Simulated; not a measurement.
Someone proposes this structure and relaxes it. Ge2H8Si (intended: SMILES [GeH3][SiH2][GeH3]), torsions set: H4-Ge1-Si2-Ge3 = 0 deg, Ge1-Si2-Ge3-H9 = -60 deg.

```xyz
11

Ge     0.6598     1.7961     0.1308
Si    -0.9679     0.1549     0.0639
Ge     0.0457    -1.9097    -0.1760
H      2.0589     1.1420    -0.0001
H      0.4358     2.7869    -1.0399
H      0.5639     2.5572     1.4776
H     -1.8633     0.3977    -1.0767
H     -1.7416     0.1796     1.3140
H      0.8623    -1.9287    -1.4933
H     -1.0433    -3.0114    -0.2270
H      0.9898    -2.1647     1.0265
```
Charge 0, spin multiplicity 1.

Problem. Does this structure survive relaxation with PBE-D3(BJ)/def2-TZVP, restricted, and what comes out?

Solution. After 5 energy evaluations the energy has fallen by 10.08 kJ/mol and the intended bonds are there. The end point (Cs): first-order saddle, 80i cm⁻¹. The set torsions now read 0, -59°. The lowest imaginary mode moves mainly H5, H6, H4. The symmetry of the start probably held the run here.
Pushed off the saddle, the structure relaxes by a further 2.89 kJ/mol and now the bonds are those of the previous point (now against before: another conformation, Ge–Si–Ge–H torsions 59/60/179/180° against 0/59/60/120/180°). The end point (C2v): minimum. The set torsions now read -60, -59°.

Final geometry:
```xyz
11

Ge     0.6817     1.8677     0.1881
Si    -0.9564     0.1314     0.2660
Ge     0.0007    -1.9622    -0.3702
H      1.8487     1.5467     1.1530
H      1.2603     1.9930    -1.2422
H      0.0785     3.2353     0.5911
H     -2.0850     0.4670    -0.6603
H     -1.5099     0.0274     1.6543
H      0.5791    -1.8724    -1.8033
H     -1.0497    -3.0992    -0.3392
H      1.1538    -2.3376     0.5919
```

Bonds are judged by distance (1.2 times the sum of covalent radii, 1.32 for bridging hydrogen, 1.5 where pieces are held stiffly; atoms across a flat four-ring of two O, N, S or halogen bridges, and doubly bridged s-block atoms, are not joined).
